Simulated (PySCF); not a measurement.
Identify the unknown among the candidates.

All candidates are C4H6F2O2.

* NMR, other nuclei: isotropic shieldings of nuclei other than C and H, by class: 182 (1 O), 275 (1 O), 263 (1 F), 278 (1 F) ppm [GIAO PBE0/pcSseg-1]
* Dipole: 2.98 D [PBE0/pcSseg-1]
* 13C NMR: chemical shifts (computed TMS as zero) by class: 123.8 (1 C), 80.1 (1 C), 53.1 (1 C), 22.6 (1 C) ppm [GIAO PBE0/pcSseg-1]
* 1H NMR: chemical shifts (computed TMS as zero) by class: 6.58 (1 H), 2.89 (1 H), 2.45 (1 H), 1.80 (3 H) ppm [GIAO PBE0/pcSseg-1]
* Rotational structure: rotational constants A, B, C: 3.780, 1.466, 1.211 GHz [GFN2-xTB]

Electronic properties: PySCF, gas phase, density fitting. Levels stand in brackets. One conformer (not necessarily the lowest) at the GFN2-xTB geometry, without solvent, vibrations or thermal averaging. Each NMR value is the plain mean over a class of atoms that symmetry, rotation or inversion makes alike.

Task: Which candidate is it?
A. `O=C(O)CCC(F)F`
B. `C=C(F)OCOCF`
C. `CO/C=C/OC(F)F`
D. `C[C@@]1(OC(F)F)CO1`
E. `C[C@@H]1O[C@H]1OC(F)F`

Result: D. It is `C[C@@]1(OC(F)F)CO1`. Numbering: `[CH3:1][C@@:2]1([O:3][CH:4]([F:5])[F:6])[CH2:7][O:8]1`. Its formula, C4H6F2O2, gives 1 degree of unsaturation: 1 ring and 0 π bonds in the structure found. 4 carbons fall into 4 classes; from least to most shielded: CHF2 carbon [C4] (123.8 ppm), sp3 carbon bearing two oxygens [C2] (80.1 ppm), ring sp3 carbon bound to oxygen [C7] (53.1 ppm), methyl carbon [C1] (22.6 ppm). Hydrogen classes from least to most shielded: 1 H on a CHF2 carbon, C4 (6.58 ppm), 1 H on an sp3 carbon bound to oxygen, C7 (2.89 ppm), 1 H on an sp3 carbon bound to oxygen, C7 (2.45 ppm), 3 H on a methyl carbon, C1 (1.80 ppm, a mean of values up to 1.5 ppm apart in this geometry). The other shieldings belong to: 182 ppm, ether oxygen [O3]; 275 ppm, epoxide oxygen [O8]; 263 ppm, fluorine of a CF2 group [F6]; 278 ppm, fluorine of a CF2 group [F5]. The optimised geometry has point group C1 and is an asymmetric top.

The others, at the same levels:
- `O=C(O)CCC(F)F` fails: its computed 13C shifts are 178.2 (1 C), 122.3 (1 C), 33.1 (1 C), 28.9 (1 C) ppm, 1H shifts are 6.71 (1 H), 6.28 (1 H), 2.65 (2 H), 2.03 (2 H) ppm and rotational constant A is 4.312 GHz (against 3.780 GHz).
- `C[C@@H]1O[C@H]1OC(F)F` fails: its computed 13C shifts are 123.8 (1 C), 77.1 (1 C), 54.5 (1 C), 17.9 (1 C) ppm, 1H shifts are 6.55 (1 H), 4.36 (1 H), 2.98 (1 H), 1.34 (3 H) ppm and rotational constant A is 6.008 GHz (against 3.780 GHz).
- `CO/C=C/OC(F)F` fails: its computed 13C shifts are 144.2 (1 C), 129.6 (1 C), 122.8 (1 C), 56.2 (1 C) ppm, 1H shifts are 6.78 (1 H), 6.29 (1 H), 6.12 (1 H), 3.62 (3 H) ppm and rotational constant A is 6.257 GHz (against 3.780 GHz).
- `C=C(F)OCOCF` fails: its computed 13C shifts are 171.2 (1 C), 102.6 (1 C), 89.6 (1 C), 66.2 (1 C) ppm, 1H shifts are 5.77 (2 H), 5.61 (2 H), 3.81 (1 H), 3.69 (1 H) ppm and rotational constant A is 4.886 GHz (against 3.780 GHz).

Each candidate is one conformer, not necessarily the lowest. The conformers computed, where there is a choice (atom-mapped SMILES and torsion angles):
- `[CH3:1][C@@:2]1([O:3][CH:4]([F:5])[F:6])[CH2:7][O:8]1`: C1–C2–O3–C4 -88°, C2–O3–C4–F5 -157°
- `[O:1]=[C:2]([OH:3])[CH2:4][CH2:5][CH:6]([F:7])[F:8]`: O1–C2–C4–C5 3°, C2–C4–C5–C6 -68°, C4–C5–C6–F7 -59°, H–O3–C2–O1 0°
- `[CH3:1][C@@H:2]1[O:3][C@H:4]1[O:5][CH:6]([F:7])[F:8]`: O3–C4–O5–C6 -64°, C4–O5–C6–F7 166°
- `[CH3:1][O:2]/[CH:3]=[CH:4]/[O:5][CH:6]([F:7])[F:8]`: C1–O2–C3–C4 -2°, C3–C4–O5–C6 20°, C4–O5–C6–F7 164°
- `[CH2:1]=[C:2]([F:3])[O:4][CH2:5][O:6][CH2:7][F:8]`: C1–C2–O4–C5 180°, C2–O4–C5–O6 -174°, O4–C5–O6–C7 -69°, C5–O6–C7–F8 -70°

Cost: 8 timed runs behind this (inputs of 14 atoms) needed 18 s to 1.7 min of wall time each (median 40 s), on one thread of various Arm Neoverse and Intel Xeon processors (where recorded). Some hosts were shared with other jobs.
